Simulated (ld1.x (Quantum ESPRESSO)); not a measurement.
calcium: RRKJ pseudisation with PBE, scalar-relativistic reference atom.

Input for ld1.x (Quantum ESPRESSO) 7.5:

```
&input
   title='Ca', zed=20., rel=1, dft='PBE', iswitch=3,
   config='[Ar] 3d0 4s2 4p0',
   nld=3, rlderiv=3.85, eminld=-4.0, emaxld=5.0, deld=0.02
 /
 &inputp
   pseudotype=2, tm=.false., lloc=-2, rcloc=3.35,
   nlcc=.true., rcore=0.85,
   file_pseudopw='Ca.UPF', file_wfcaegen='ae.wfc', file_wfcncgen='nc.wfc', file_beta='beta', file_chi='chi'
 /
3
4S  1  0   2.00   0.00  3.55  3.55  0.0
3P  2  1   6.00   0.00  1.70  1.70  0.0
3D  3  2   0.00   0.00  2.40  2.40  0.0
 &test
   configts(1)='3p6 3d0 4s2 4p0'
 /
```

Command:

```bash
ld1.x < Ca.in > Ca.out
```

Resulting log (shortened: banner, matrices, multipoles, cross overlaps and the repeated all-electron block are left out):

```
[... start of the log left out ...]
     s(2S/2S) =  1.000000  <r> =   0.3643  <r2> =    0.1572  r(max) =   0.2987
     s(2P/2P) =  1.000000  <r> =   0.3278  <r2> =    0.1330  r(max) =   0.2477
     s(3S/3S) =  1.000000  <r> =   1.1560  <r2> =    1.5427  r(max) =   0.9918
     s(3P/3P) =  1.000000  <r> =   1.2711  <r2> =    1.9075  r(max) =   1.0427
     s(3D/3D) =  1.000000  <r> =   2.3741  <r2> =    7.9611  r(max) =   1.2735
     s(4S/4S) =  1.000000  <r> =   4.0202  <r2> =   18.5504  r(max) =   3.4187
     s(4P/4P) =  1.000000  <r> =   5.4077  <r2> =   34.0718  r(max) =   4.3897

     ------------------------ End of All-electron run ------------------------

     --------------------- Generating NC pseudopotential ---------------------

      Generating local potential from pseudized AE potential:
      Matching radius rcloc =   3.3500
      Enforcing V''(0)=0 (lloc=-2)

      Local pseudo, rcloc= 3.334 Estimated cut-off energy=     2.52 Ry

      Computing core charge for nlcc:

       r > 0.85 : true rho core
       r < 0.85 : rho core = a sin(br)/r    a=   3.48  b=   2.53

      Integrated core pseudo-charge :   2.70
     Message from routine compute phi:
     negative determinant

      ld=  -0.058404 f2ae  0.148978 faenor  0.432464
           0        1170        1169   99.909794755205951

 %%%%%%%%%%%%%%%%%%%%%%%%%%%%%%%%%%%%%%%%%%%%%%%%%%%%%%%%%%%%%%%%%%%%%%%%%%%%%%
     Error in routine compute_chi (1):
     n is too large
 %%%%%%%%%%%%%%%%%%%%%%%%%%%%%%%%%%%%%%%%%%%%%%%%%%%%%%%%%%%%%%%%%%%%%%%%%%%%%%

     stopping ...
```

The run stopped because the Bessel-function wave could not be built (negative determinant in compute_phi), and the routine for χ then failed on it.

The run took about 0.09 s on one core of a shared server CPU.
